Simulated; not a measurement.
Reading a saddle point

A first-order saddle point of C₂H₁₀OSi, closed shell, PBE0-D4/def2-TZVP, with one imaginary mode of 1126i cm⁻¹:

```xyz
14
angstrom
Si -0.9283 0.2761 0.6956
O 0.7781 -0.3339 0.3503
C 1.1268 -1.7122 0.2846
H -1.4560 1.5526 1.2629
H -0.9197 -0.5697 1.9481
H -1.9074 -0.4341 -0.1704
H 0.5857 0.3530 -0.5039
C -0.2159 1.5380 -0.9683
H 2.2117 -1.8050 0.3272
H 0.7485 -2.1627 -0.6361
H 0.6816 -2.2156 1.1440
H -1.2404 1.7309 -1.2910
H 0.1961 2.4570 -0.5468
H 0.3393 1.3258 -1.8964
```

Basis: def2-TZVPP and def2-QZVPP; cores frozen in the correlated methods. Extrapolation: Hartree–Fock as exp(−7.88 √X), correlation as X^−2.97.

Problem. Which contacts change along the imaginary mode, and what lies on either side? (A judgement: the text doesn't fix the answer.)

Solution. By the calculation: The step is CH₆OSi ([CH3][O][SiH3]) + CH₄ → CH₆Si ([CH3][SiH3]) + CH₄O ([CH3][OH]), with the molecules in contact on both sides. Shortening one way: Si1–C8, O2–H7; lengthening the same way: Si1–O2, H7–C8.
```json
{"pair": "Si1–C8", "one side (Å)": "3.97", "saddle (Å)": "2.21", "other side (Å)": "1.87"}
{"pair": "O2–H7", "one side (Å)": "2.72", "saddle (Å)": "1.11", "other side (Å)": "0.96"}
{"pair": "Si1–O2", "one side (Å)": "1.64", "saddle (Å)": "1.84", "other side (Å)": "3.31"}
{"pair": "H7–C8", "one side (Å)": "1.09", "saddle (Å)": "1.50", "other side (Å)": "3.55"}
```

Problem. Which side is lower, and how far does the saddle lie above each? (An estimate is asked for; the value comes from the calculation.)

Solution. The calculation gives: The side with Si1–O2, H7–C8 short is lower by 0.907 eV; the saddle lies 2.909 eV above it and 2.002 eV above the other (CCSD(T) at an estimated basis limit (MP2 extrapolated from triple and quadruple zeta, plus CCSD(T) − MP2 in triple zeta); electronic energies).

T1 diagnostic: at most 0.012.

Labels in which every atom is bracketed show which atoms are joined, not bond orders.

For scale, one of the runs: CCSD(T)/def2-TZVPP, 275 basis functions, launched by `dft run in.yaml --threads 8 --pin off --events-out ev --progress --plain --max-ram 19148MiB`. The run took 33 s on 8 CPU threads of an AMD EPYC 9R45 (shared host), with 7.6 GiB of host memory at its peak.
